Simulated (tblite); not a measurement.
Record of a relaxation.

Species: C₄H₆F₃N₃Si.
Numbering: `[F:1][C:2]([F:3])([F:4])[CH2:5][n:6]1[n:7][cH:8][c:9]([SiH3:10])[n:11]1` (hydrogens: H12, H13 on C5; H14 on C8; H15, H16, H17 on Si10)

Computed with GFN2-xTB (tblite), gas phase: L-BFGS steps from a force-field or distance-geometry start until the largest atomic force falls under 0.01 eV/Å. 5 of its 57 geometries are shown.

Step 0: E = -987.5131 eV, largest atomic force 3.102 eV/Å
```
atom  x, y, z in Å  |  force x, y, z in eV/Å
F1     -3.994   -0.142   -0.675    0.982   0.722   0.434
C2     -2.810    0.311   -0.114   -1.580   0.659   0.419
F3     -2.416    1.395   -0.828   -0.432  -0.964   0.906
F4     -3.146    0.693    1.174    0.441  -0.049  -1.593
C5     -1.864   -0.846   -0.117    1.018  -1.216   0.131
N6     -0.559   -0.552    0.436    2.484   0.711   0.401
N7     -0.133   -0.668    1.682   -0.019  -0.310   1.667
C8      1.171   -0.279    1.767   -2.756  -0.631  -1.275
C9      1.522    0.082    0.470   -1.278  -0.103  -0.997
Si10    3.176    0.711   -0.083    0.811   0.037  -0.360
N11     0.437   -0.091   -0.331    0.638   0.138   0.041
H12    -2.363   -1.708    0.405    0.501   0.766  -0.083
H13    -1.709   -1.161   -1.168    0.029   0.244   0.290
H14     1.765   -0.279    2.655   -0.335  -0.112   0.061
H15     3.459    2.029    0.503   -0.151  -0.069  -0.035
H16     3.216    0.724   -1.542   -0.040   0.065   0.020
H17     4.239   -0.206    0.405   -0.312   0.113  -0.027
```

Step 14: E = -988.0206 eV, largest atomic force 0.078 eV/Å
```
atom  x, y, z in Å  |  force x, y, z in eV/Å
F1     -3.954   -0.102   -0.649    0.002   0.009  -0.009
C2     -2.798    0.291   -0.087   -0.045   0.041   0.011
F3     -2.379    1.357   -0.771    0.036   0.010  -0.014
F4     -3.095    0.709    1.144    0.055  -0.022   0.045
C5     -1.792   -0.863   -0.113   -0.016  -0.003  -0.020
N6     -0.511   -0.506    0.406    0.000  -0.033  -0.010
N7     -0.192   -0.663    1.674   -0.043  -0.031   0.033
C8      1.072   -0.298    1.740   -0.066   0.010   0.040
C9      1.504    0.083    0.455   -0.018   0.030  -0.003
Si10    3.177    0.700   -0.115    0.041   0.010   0.001
N11     0.467   -0.067   -0.356    0.008  -0.010  -0.020
H12    -2.207   -1.680    0.483   -0.005   0.000   0.001
H13    -1.678   -1.159   -1.159    0.012  -0.043  -0.024
H14     1.611   -0.322    2.664    0.020   0.011  -0.005
H15     3.391    2.018    0.481    0.004   0.057   0.007
H16     3.205    0.750   -1.571   -0.014  -0.005  -0.028
H17     4.171   -0.237    0.414    0.028  -0.031  -0.004
```

Step 28: E = -988.0290 eV, largest atomic force 0.048 eV/Å
```
atom  x, y, z in Å  |  force x, y, z in eV/Å
F1     -3.945   -0.045   -0.623    0.009   0.027   0.029
C2     -2.764    0.294   -0.083    0.030  -0.012  -0.009
F3     -2.320    1.358   -0.755    0.001   0.002   0.006
F4     -3.005    0.691    1.170   -0.021   0.019  -0.035
C5     -1.793   -0.888   -0.137   -0.017  -0.033   0.000
N6     -0.510   -0.545    0.387    0.005  -0.019  -0.007
N7     -0.211   -0.684    1.663    0.007   0.014  -0.014
C8      1.040   -0.283    1.748   -0.001   0.026  -0.003
C9      1.486    0.102    0.466    0.011  -0.001   0.043
Si10    3.165    0.715   -0.107   -0.032  -0.004  -0.009
N11     0.466   -0.081   -0.362    0.026  -0.030   0.027
H12    -2.224   -1.690    0.468   -0.002  -0.038   0.016
H13    -1.685   -1.203   -1.178   -0.011   0.043  -0.017
H14     1.562   -0.281    2.682    0.013  -0.001  -0.029
H15     3.400    2.041    0.468   -0.014  -0.002   0.008
H16     3.170    0.744   -1.564   -0.009   0.016  -0.030
H17     4.162   -0.233    0.397    0.006  -0.007   0.025
```

Step 42: E = -988.0326 eV, largest atomic force 0.024 eV/Å
```
atom  x, y, z in Å  |  force x, y, z in eV/Å
F1     -3.931   -0.003   -0.602   -0.013   0.004  -0.003
C2     -2.736    0.298   -0.073   -0.005  -0.006  -0.002
F3     -2.264    1.349   -0.750   -0.003  -0.003   0.009
F4     -2.956    0.705    1.179    0.006   0.002  -0.001
C5     -1.795   -0.908   -0.143    0.000   0.003  -0.004
N6     -0.507   -0.585    0.383    0.002  -0.011  -0.007
N7     -0.221   -0.686    1.665   -0.006   0.002  -0.004
C8      1.025   -0.269    1.753   -0.001  -0.003   0.010
C9      1.479    0.089    0.467    0.002  -0.003  -0.001
Si10    3.148    0.720   -0.109    0.011   0.001  -0.014
N11     0.471   -0.128   -0.366    0.001  -0.001  -0.005
H12    -2.235   -1.720    0.442   -0.008   0.018   0.002
H13    -1.693   -1.192   -1.194    0.011  -0.005   0.003
H14     1.543   -0.242    2.687    0.007   0.002   0.021
H15     3.374    2.048    0.467   -0.015  -0.016   0.010
H16     3.139    0.760   -1.566    0.009   0.000  -0.007
H17     4.151   -0.223    0.399    0.003   0.017  -0.006
```

Step 56: E = -988.0333 eV, largest atomic force 0.009 eV/Å
```
atom  x, y, z in Å  |  force x, y, z in eV/Å
F1     -3.929    0.007   -0.598   -0.003   0.001   0.004
C2     -2.730    0.302   -0.072   -0.004   0.003   0.002
F3     -2.257    1.351   -0.749    0.007  -0.004  -0.004
F4     -2.942    0.708    1.181   -0.008   0.001   0.004
C5     -1.796   -0.910   -0.145    0.001   0.000  -0.001
N6     -0.507   -0.595    0.384    0.001   0.009  -0.001
N7     -0.225   -0.681    1.667    0.002  -0.008  -0.001
C8      1.022   -0.268    1.755   -0.002   0.000  -0.002
C9      1.482    0.074    0.466    0.004   0.000   0.000
Si10    3.145    0.718   -0.114    0.003   0.000   0.003
N11     0.475   -0.149   -0.367    0.007  -0.005  -0.002
H12    -2.244   -1.718    0.439   -0.004   0.003   0.005
H13    -1.691   -1.194   -1.195    0.000  -0.004  -0.004
H14     1.537   -0.232    2.692   -0.003   0.000  -0.005
H15     3.345    2.043    0.477    0.001   0.001  -0.001
H16     3.142    0.766   -1.571   -0.003   0.001   0.005
H17     4.164   -0.209    0.390    0.001   0.002  -0.001
```

Question: Summarise the path.

Answer: The energy falls by 12.00 kcal/mol from step 0 to step 56; nine tenths of that is first reached at step 6. It falls at every step. The largest force goes from 3.102 to 0.009 eV/Å. Among the bonds C2–F4 changes most, from 1.384 to 1.335 Å; the atoms move by 0.127 Å rms after alignment.

Question: Follow the three bonds and two angles with the largest change from start to end.

Answer: 
```tsv
step	E above end (kcal/mol)	largest force (eV/Å)	C2–F4 (Å)	N7–C8 (Å)	F1–C2 (Å)	C5–N6–N7 (°)	N6–N7–C8 (°)
0	12.00	3.102	1.384	1.364	1.387	129.2	110.0
2	3.23	0.798	1.330	1.322	1.341	126.1	105.2
5	1.57	0.372	1.335	1.318	1.348	125.5	104.0
7	0.82	0.307	1.336	1.317	1.347	124.4	104.0
10	0.51	0.155	1.334	1.317	1.342	123.3	104.1
12	0.36	0.133	1.334	1.317	1.343	122.7	104.3
15	0.28	0.073	1.334	1.317	1.343	122.5	104.3
17	0.25	0.050	1.335	1.317	1.343	122.4	104.3
19	0.23	0.073	1.335	1.317	1.343	122.2	104.3
22	0.18	0.067	1.335	1.317	1.342	122.1	104.3
24	0.15	0.059	1.335	1.317	1.342	122.2	104.3
27	0.11	0.059	1.336	1.317	1.342	122.3	104.2
29	0.09	0.051	1.335	1.317	1.342	122.2	104.3
32	0.06	0.040	1.335	1.317	1.341	122.2	104.3
34	0.05	0.042	1.335	1.317	1.342	122.2	104.3
37	0.04	0.030	1.335	1.317	1.342	122.3	104.3
39	0.03	0.035	1.335	1.317	1.341	122.4	104.3
41	0.02	0.032	1.335	1.317	1.341	122.5	104.2
44	0.01	0.025	1.335	1.317	1.342	122.5	104.2
46	0.01	0.028	1.335	1.317	1.342	122.6	104.3
49	0.00	0.019	1.335	1.317	1.341	122.7	104.3
51	0.00	0.011	1.335	1.317	1.341	122.7	104.2
54	0.00	0.014	1.335	1.317	1.341	122.7	104.2
56	0.00	0.009	1.335	1.317	1.341	122.6	104.3
```
